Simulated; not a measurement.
A set of 12 reactions (atomization), with CCSD(T)/CBS values in kJ/mol:

| reaction | ΔE |
| --- | --- |
| `C[CH](C)[In]([OH])[SH]` → 3 C• + 9 H• + In• + O• + S• | 5380.9 |
| `[NH2][GaH][O][SiH2]O` → Ga• + 6 H• + N• + 2 O• + Si• | 3827.1 |
| `[NH3+][Cu-][Cl]` → Cl• + Cu• + 3 H• + N• | 1796.1 |
| `N[SiH](O)[Si](N)(F)F` → 2 F• + 6 H• + 2 N• + O• + 2 Si• | 4999.9 |
| `C=CSC` → 3 C• + 6 H• + S• | 3833.1 |
| `[SiH2]1[S][GeH2]1` → Ge• + 4 H• + S• + Si• | 1959.5 |
| `[CH3][Al]([Cl])[BH]O` → Al• + B• + C• + Cl• + 5 H• + O• | 3628.1 |
| `[CH3][Ga]([Cl])[I]` → C• + Cl• + Ga• + 3 H• + I• | 2220.1 |
| `O[Si](O)(Cl)[SiH](Cl)Cl` → 3 Cl• + 3 H• + 2 O• + 2 Si• | 3643.1 |
| `[SiH3]OC1=CC1` → 3 C• + 6 H• + O• + Si• | 4238.1 |
| `O[CH2][AlH][Cl]` → Al• + C• + Cl• + 4 H• + O• | 2693.4 |
| `[GeH3][SiH]1CO1` → C• + Ge• + 6 H• + O• + Si• | 3247.2 |

Isolated molecules relaxed with PBE0-D4/def2-TZVP; ΔE leaves out vibrations. CBS: MP2 limit from def2 TZ/QZ plus the TZ coupled-cluster correction, frozen cores. This one scheme is used for every species, atoms too. Functionals use def2-TZVPP. B3LYP here is the variant with VWN-RPA as its local correlation; programs differ in this. Open shells (•) are unrestricted, without spin–orbit coupling. Spin–orbit coupling would lower the free atoms: a little for Al, B, C, Cl, F, O, S, Si; clearly for Ga, Ge; strongly for I, In. Elements past krypton have def2 core potentials. Bonds to Cu, Ga, Ge, I, In are less sure, by a few kJ/mol each and by 10 to 20 or more in all where they break to atoms, as the def2 sets lack core-valence functions. Scalar relativity is left out up to krypton. One conformer a species, not always the lowest.

Problem. Give the mean, mean absolute and largest difference (level minus CCSD(T)/CBS, kJ/mol) for: PBE-D4, r2SCAN-D4, PBE0-D4, B3LYP-D4, ωB97X-V, ωB97M-V, B2PLYP, PBE, r2SCAN, PBE0, B3LYP, MP2/def2-TZVPP, SCS-MP2/def2-TZVPP, CCSD/def2-TZVPP. (Estimate.)

Solution. Computed: 
```tsv
level	mean	mean absolute	largest
PBE-D4	37.1	41.7	109.3
r2SCAN-D4	-0.3	15.2	-39.3
PBE0-D4	-23.7	33.9	-90.7
B3LYP-D4	-29.6	31.9	-67.0
ωB97X-V	2.3	9.0	20.7
ωB97M-V	-3.6	13.0	-27.1
B2PLYP	-58.5	58.5	-97.6
PBE	14.9	30.3	88.0
r2SCAN	-5.8	15.3	-47.5
PBE0	-42.6	47.3	-112.0
B3LYP	-65.5	65.5	-131.8
MP2/def2-TZVPP	-36.2	36.2	-75.6
SCS-MP2/def2-TZVPP	-58.5	58.5	-105.9
CCSD/def2-TZVPP	-155.8	155.8	-255.8
```

The largest T1 diagnostic in the set is 0.023, for `[NH3+][Cu-][Cl]` (customary mark 0.02).

CCSD(T)/CBS is a level of theory with its own doubt, and the functionals carry their triple-zeta basis error, so these figures describe this set and don't rank the functionals.

Wall times of runs on species here (6 to 15 atoms): PBE-D4/def2-TZVPP single point (12 runs), 1.4 to 12 s each on 2 to 4 threads, plus one NVIDIA H100 GPU for 3 of the runs; r2SCAN-D4/def2-TZVPP single point (12 runs), 2.7 to 16 s each on 2 to 4 threads, plus one NVIDIA H100 GPU for 3 of the runs; B97M-V/def2-TZVPP single point (5 runs), 4.7 to 23 s each on 2 to 4 threads; wB97X-V/def2-TZVPP single point (12 runs), 3.3 to 22 s each on 2 to 4 threads, plus one NVIDIA H100 GPU for 3 of the runs; PBE0-D4/def2-TZVP relaxation (12 runs), 7 s to 3.3 min each on 2 to 4 threads, plus one NVIDIA H100 GPU for 3 of the runs; PBE0-D4/def2-TZVP vibrational analysis (5 runs), 37 s to 4.1 min each on 2 to 4 threads. They ran on various AMD EPYC, Arm Neoverse and Intel Xeon processors (where recorded). Some hosts and some GPUs were shared, and the program was a development build.
